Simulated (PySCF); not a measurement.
AlH6NO3, neutral, multiplicity 1.

```xyz
11

Al     0.0000     0.0000     0.2435
O     -0.5327     1.6273     0.5119
H     -1.2525     1.8208     1.1181
O      1.6757    -0.3523     0.5119
H      2.2030     0.1743     1.1181
O     -1.1430    -1.2750     0.5119
H     -0.9506    -1.9950     1.1181
N      0.0000     0.0000    -1.7769
H      0.9425    -0.1915    -2.1225
H     -0.3054     0.9120    -2.1225
H     -0.6371    -0.7204    -2.1225
```
Charge 0, spin multiplicity 1.

Coordinates come from a B3LYP-D3(BJ)/def2-SVP optimisation. The structure was generated by enumeration; whether it is a known compound was not checked. One conformer was computed; it need not be the lowest.

Computed with PBE0/pcSseg-1 run with PySCF. Non-relativistic, no solvent.

Computed absolute GIAO shielding of each atom: isotropic value and principal components (ppm):
| atom | σ(iso) | σ11 | σ22 | σ33 | span |
|---|---|---|---|---|---|
| Al1 | 485.5 | 428.4 | 514.1 | 514.1 | 85.8 |
| O2 | 321.2 | 300.1 | 307.9 | 355.6 | 55.5 |
| H3 | 30.9 | 22.9 | 24.4 | 45.2 | 22.3 |
| O4 | 321.2 | 300.1 | 307.9 | 355.6 | 55.5 |
| H5 | 30.9 | 22.9 | 24.4 | 45.2 | 22.3 |
| O6 | 321.2 | 300.1 | 307.9 | 355.6 | 55.5 |
| H7 | 30.9 | 22.9 | 24.4 | 45.2 | 22.3 |
| N8 | 232.6 | 231.2 | 233.3 | 233.3 | 2.1 |
| H9 | 29.3 | 22.8 | 26.0 | 38.9 | 16.1 |
| H10 | 29.3 | 22.8 | 26.0 | 38.9 | 16.1 |
| H11 | 29.3 | 22.8 | 26.0 | 38.9 | 16.1 |
